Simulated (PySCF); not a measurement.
# Magnetisability: `S=C(C#C)COCC=C`, C$_{7}$H$_{8}$OS

Geometry (Å), atoms numbered from 1 in this order:
```xyz
17

C     3.0576   -0.8611   -1.3515
C     2.6062   -0.1931   -0.4563
C     2.1386    0.5730    0.6167
S     3.1550    1.0844    1.7899
C     0.6677    0.8588    0.6707
O     0.1220    0.8929   -0.6246
C    -1.2750    0.6736   -0.6571
C    -1.6394   -0.7348   -0.2862
C    -2.5813   -1.0627    0.5777
H     3.4401   -1.4430   -2.1374
H     0.1974    0.0554    1.2649
H     0.4922    1.8072    1.2022
H    -1.7966    1.3924   -0.0085
H    -1.5579    0.8661   -1.6970
H    -1.0463   -1.4910   -0.7833
H    -2.8138   -2.0894    0.8034
H    -3.1734   -0.3167    1.0833
```

Method used: GIAO B97-2/pcSseg-1 magnetisability, rotational g tensor and spin-rotation constants, non-relativistic, gas phase in PySCF 2.14.0. Geometry: GFN2-xTB.

**Question.** How diamagnetic is it, and how anisotropic?

**Answer.** Isotropic -1221 × 10⁻³⁰ J/T², or -73.5 × 10⁻⁶ cm³/mol; principal values -1429, -1152, -1081 × 10⁻³⁰ J/T², anisotropy 318 × 10⁻³⁰ J/T² (root of half the summed squared differences of the principal values). The susceptibility is in cgs units.

**Question.** Split it along the inertial axes a, b, c into diamagnetic and paramagnetic parts about the centre of mass, with the quadrupole moment.

**Answer.** 
```tsv
axis	χ (10⁻⁶ cm³/mol)	diamagnetic (10⁻⁶ cm³/mol)	paramagnetic (10⁻⁶ cm³/mol)	summed x² of all electrons (Å²)	quadrupole Θ (D Å)
a	-69.0	-638.0	569.1	366.8	-5.54
b	-66.5	-1759.6	1693.1	102.4	+8.23
c	-85.1	-1990.3	1905.2	48.0	-2.69
```
Anisotropies 2χaa − χbb − χcc = +13.7 and 2χbb − χaa − χcc = +21.2 × 10⁻⁶ cm³/mol. Θ is traceless in Buckingham's convention.

**Question.** And the rotational g tensor?

**Answer.** 
| axis | rotational constant (GHz) | g | nuclear part | electronic part |
| --- | --- | --- | --- | --- |
| a | 2.2877 | -0.0348 | 0.5768 | -0.6116 |
| b | 0.7079 | -0.0143 | 0.5488 | -0.5631 |
| c | 0.6194 | -0.0052 | 0.5492 | -0.5544 |

Asymmetric top; isotopes 12C, 1H, 16O, 32S; no vibrational averaging.

The PySCF run behind this (17 atoms in its input) needed 36 s on one thread of Arm Neoverse V2, with a peak memory of 0.88 GiB. The host was shared with other jobs.
